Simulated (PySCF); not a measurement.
These 3 structures share the formula C8H14O. Method used: PySCF, PBE0-D3(BJ)/def2-SVP geometry optimisation, gas phase. One conformer each; no zero-point energy, no entropy. No frequencies were run at this level. Point groups hold within 0.08 Å.

Question: Rank from lowest to highest electronic energy at this level (kcal/mol).
A. `[CH3:1][C:2](=[O:3])[CH:4]1[CH2:5][CH2:6][CH2:7][CH2:8][CH2:9]1` with C1–C2–C4–C5 49°, C2–C4–C5–C6 72°, C4–C5–C6–C7 56°, C5–C6–C7–C8 -56°, C6–C7–C8–C9 54°
B. `[CH2:1]=[C:2](/[CH:3]=[CH:4]/[CH3:5])[O:6][CH:7]([CH3:8])[CH3:9]` with C1–C2–C3–C4 179°, C1–C2–O6–C7 0°, C2–O6–C7–C8 157°
C. `[CH2:1]=[C:2]([CH2:3][CH3:4])[C:5](=[CH2:6])[CH2:7][O:8][CH3:9]` with C1–C2–C3–C4 100°, C1–C2–C5–C6 178°, C2–C5–C7–O8 172°, C5–C7–O8–C9 -85°

Answer: A (0.0), B (38.5), C (53.8).

As drawn, the lowest has a C=O bond, which the highest lacks; the highest has a C=C bond outside aromatic rings, which the lowest lacks.

```json
{"SMILES": "CC(=O)C1CCCCC1", "E (Eh)": "-387.80350", "E rel (kcal/mol)": "0.0", "dipole (D)": "2.61", "point group": "C1", "A, B, C (MHz)": "2479, 1364, 1121"}
{"SMILES": "C=C(/C=C/C)OC(C)C", "E (Eh)": "-387.74210", "E rel (kcal/mol)": "38.5", "dipole (D)": "0.74", "point group": "C1", "A, B, C (MHz)": "2701, 854.3, 718.2"}
{"SMILES": "C=C(CC)C(=C)COC", "E (Eh)": "-387.71772", "E rel (kcal/mol)": "53.8", "dipole (D)": "1.12", "point group": "C1", "A, B, C (MHz)": "3228, 864.8, 754.2"}
```

Time and hardware: 3 timed runs behind this (PBE0-D3(BJ)/def2-SVP geometry optimisation; inputs of 23 atoms) took 86 s to 6.3 min of wall time each, on one thread of Arm Neoverse N1 (where recorded). Some hosts were shared with other jobs.
